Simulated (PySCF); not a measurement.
These compounds are isomers of formula C5H9O2P.

A. `InChI=1S/C5H9O2P/c1-4(2)8-5(6)7-3/h8H,1H2,2-3H3`
B. `C1P(C(C)=O)(=O)CC1`
C. `C=C[P@@](C)(=O)C(C)=O`
D. SMILES C=CP(C)C(=O)OC

Spectrum 1. 13C{1H} NMR (computed): δ 187.2 (C), 148.7 (CH), 125.7 (CH2), 53.7 (CH3), 10.0 (CH3).

Spectrum 2. 13C{1H} NMR (computed): δ 227.3 (C), 42.4 (CH2), 34.8 (CH3), 12.3 (CH2).

Spectrum 3. 13C{1H} NMR (computed): δ 185.6 (C), 150.3 (C), 126.2 (CH2), 53.8 (CH3), 24.8 (CH3).

Spectrum 4. 13C{1H} NMR (computed): δ 228.6 (C), 143.7 (CH2), 140.2 (CH), 33.2 (CH3), 15.9 (CH3).

PySCF 2.14 calculation with PBE0/pcSseg-1 with gauge-including orbitals and geometry from GFN2-xTB; no solvent model, fast rotation and ring inversion assumed for equivalent nuclei, no relativistic terms, a single conformation.

Scale: 13C against TMS (reference shieldings calculated alike). Splittings of carbon signals by F and P are missing where no couplings were computed. Shifts are as computed. Against solution values, carbons near 30 ppm lie about +3 ppm off and those near 130 ppm about +5 ppm. Of 1211 compounds with measured shifts, 218 miss one by over three times the rms of a fit or turn the order of signals round; such compounds aren't used in these exercises.

Problem. Which spectrum belongs to which compound?

Solution. 1–D, 2–B, 3–A, 4–C.

- Spectrum 1 (D): 5 13C signals; δC 148.7 is an alkene CH; δC 125.7 is a terminal =CH2 carbon.
- Spectrum 2 (B): 4 13C signals; δC 34.8 is a methyl carbon α to a carbonyl; δC 12.3 is an sp3 CH2 in a ring.
- Spectrum 3 (A): 5 13C signals; δC 150.3 is a fully substituted alkene carbon; δC 126.2 is a terminal =CH2 carbon.
- Spectrum 4 (C): 5 13C signals; δC 143.7 is a terminal =CH2 carbon; δC 140.2 is an alkene CH.

Time and hardware: 4 timed runs behind this (PBE0/pcSseg-1 NMR shielding; inputs of 17 atoms) took 26 s to 1.8 min of wall time each, on one thread of AMD EPYC 7R43 or Arm Neoverse V2 (where recorded). Some hosts were shared with other jobs, which can slow a run.
